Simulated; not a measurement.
Input:

Input:
```yaml
crystal:
  periodic: [false, false, false]
  atoms:
    - {symbol: Sn, position_ang: [-0.00000000, -0.00000000, -0.03502570]}
    - {symbol: H, position_ang: [0.00000000, 0.00000000, 1.75128499]}
basis:
  gaussian:
    orbitals: def2-TZVP
magnetization: {spin_polarized: true, initial_magnetization: 1}
correlation: {method: mp2, electrons: outside_noble_gas}
relax: {f_tol: 0.003, max_steps: 100}
```

What final total energy does it print?

-213.96787 Eh (MP2/def2-TZVP). The basis has 56 functions.
